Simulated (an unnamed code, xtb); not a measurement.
One start, two levels: C2H6GaN (intended: SMILES [H]/N=[CH]\[GaH][CH3]), torsions set: N2-C3-Ga4-C5 = 120 deg, C3-Ga4-C5-H8 = 180 deg.

```xyz
10

H     -1.4203     1.8450    -1.6117
N     -0.6183     1.4666    -2.1499
C      0.2434     0.7866    -1.4897
Ga     0.0457     0.4782     0.4619
C     -0.1002    -1.3170     1.2548
H      1.1067     0.3685    -2.0197
H      1.0929     1.4132     1.3537
H     -0.2018    -1.2764     2.3399
H      0.8289    -1.8718     1.0206
H     -0.9771    -1.8927     0.8401
```
Charge 0, spin multiplicity 1.

With GFN2-xTB as run in xtb 6.7.1 the first stationary point (minimum) lies 14.5 kcal/mol below the start; the intended bonds are there; point group Cs.

### Question
What does B3LYP (VWN5)/def2-TZVP, restricted as run in the unnamed code give from the same start?

### Answer
The same connectivity: the first stationary point (minimum) lies 15.0 kcal/mol below the start; the intended bonds are there; point group Cs.
Bonds (Å): H1–N2 1.025, N2–C3 1.274, C3–Ga4 2.012, C3–H6 1.097, Ga4–C5 1.980, Ga4–H7 1.582, C5–H8 1.093, C5–H9 1.093, C5–H10 1.090; angles (°): H1–N2–C3 111.6, N2–C3–Ga4 124.1, N2–C3–H6 114.9, Ga4–C3–H6 121.1, C3–Ga4–C5 124.6, C3–Ga4–H7 112.8, C5–Ga4–H7 122.6, Ga4–C5–H8 109.9, Ga4–C5–H9 109.8, Ga4–C5–H10 112.6, H8–C5–H9 107.0, H8–C5–H10 108.7, H9–C5–H10 108.7. The multiplicity was held at 1; other spin states were not compared, and one may lie lower. Bonds are judged by distance (1.2 times the sum of covalent radii, 1.32 for bridging hydrogen, 1.5 where pieces are held stiffly; atoms across a flat four-ring of two O, N, S or halogen bridges, and doubly bridged s-block atoms, are not joined).
